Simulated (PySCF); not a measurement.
Isomers of C5H12GaN, mass 155.023 u with the commonest isotopes. Method used: PySCF 2.14.0, PBE0-D3(BJ)/def2-SVP geometry optimisation, gas phase. One conformer each, none proved a minimum here; rigid rotors.

Question: Order these by rotational constant A, smallest first.
A. `[CH3:1][C:2]#[N+:3][GaH2-:4][CH2:5][CH2:6][CH3:7]` with N3–Ga4–C5–C6 -61°, Ga4–C5–C6–C7 180°
B. `[CH3:1][NH:2][Ga:3]1[CH2:4][CH2:5][CH2:6][CH2:7]1` with C1–N2–Ga3–C4 -2°, N2–Ga3–C4–C5 168°, Ga3–C4–C5–C6 36°, C4–C5–C6–C7 -53°, C5–C6–C7–Ga3 37°
C. Ga(CNMe)Me3 (`C[N+]#[C-]->[Ga]([CH3])([CH3])[CH3]`)
D. `[CH3:1][C:2]#[N+:3][GaH2-:4][CH:5]([CH3:6])[CH3:7]` with N3–Ga4–C5–C6 -63°

Answer: A (1696 MHz), D (2113 MHz), C (2546 MHz), B (4587 MHz).

Question: Order these by out-of-plane moment Σ m c² = (Ia + Ib − Ic)/2, smallest first.
A. `[CH3:1][C:2]#[N+:3][GaH2-:4][CH2:5][CH2:6][CH3:7]` with N3–Ga4–C5–C6 -61°, Ga4–C5–C6–C7 180°
B. `C[N+]#[C-]->[Ga]([CH3])([CH3])[CH3]` (Ga(CNMe)Me3)
C. `[CH3:1][NH:2][Ga:3]1[CH2:4][CH2:5][CH2:6][CH2:7]1` with C1–N2–Ga3–C4 -2°, N2–Ga3–C4–C5 168°, Ga3–C4–C5–C6 36°, C4–C5–C6–C7 -53°, C5–C6–C7–Ga3 37°
D. `[CH3:1][C:2]#[N+:3][GaH2-:4][CH:5]([CH3:6])[CH3:7]` with N3–Ga4–C5–C6 -63°

Answer: C (10.90 u·Å²), A (17.29 u·Å²), D (60.04 u·Å²), B (98.93 u·Å²).

Question: Order these by rotational constant C, largest first.
A. `[CH3:1][NH:2][Ga:3]1[CH2:4][CH2:5][CH2:6][CH2:7]1` with C1–N2–Ga3–C4 -2°, N2–Ga3–C4–C5 168°, Ga3–C4–C5–C6 36°, C4–C5–C6–C7 -53°, C5–C6–C7–Ga3 37°
B. Ga(CNMe)Me3, `C[N+]#[C-]->[Ga]([CH3])([CH3])[CH3]`
C. `[CH3:1][C:2]#[N+:3][GaH2-:4][CH:5]([CH3:6])[CH3:7]` with N3–Ga4–C5–C6 -63°
D. `[CH3:1][C:2]#[N+:3][GaH2-:4][CH2:5][CH2:6][CH3:7]` with N3–Ga4–C5–C6 -61°, Ga4–C5–C6–C7 180°

Answer: A (987.7 MHz), B (895.8 MHz), C (831.0 MHz), D (653.0 MHz).

| SMILES | point group | Ia (u·Å²) | Ib (u·Å²) | Ic (u·Å²) | κ | μa (D) | μb (D) | μc (D) |
| --- | --- | --- | --- | --- | --- | --- | --- | --- |
| C[NH][Ga]1[CH2]CC[CH2]1 | C1 | 110.18 | 423.29 | 511.66 | -0.89 | 1.00 | 0.33 | 0.03 |
| C[N+]#[C-]->[Ga]([CH3])([CH3])[CH3] | near C3v | 198.52 | 563.50 | 564.17 | -1.00 | 7.10 | 0.01 | 0.01 |
| CC#[N]->[Ga]([CH3])([CH3])[CH3] | near C3v | 199.15 | 556.15 | 557.24 | -1.00 | 7.05 | 0.00 | 0.00 |
| CC#[N+][GaH2-][CH2]CC | C1 | 297.90 | 510.56 | 773.88 | -0.35 | 5.70 | 4.53 | 0.32 |
| CC#[N+][GaH2-][CH](C)C | Cs | 239.21 | 489.06 | 608.19 | -0.68 | 6.71 | 2.31 | 0.00 |

Cost: 5 timed runs behind this (PBE0-D3(BJ)/def2-SVP geometry optimisation; inputs of 19 atoms) took 1.9 to 5.3 min of wall time each (median 2.4 min), on one thread of various Arm Neoverse and Intel Xeon processors. The hosts were shared, so the times are rough.
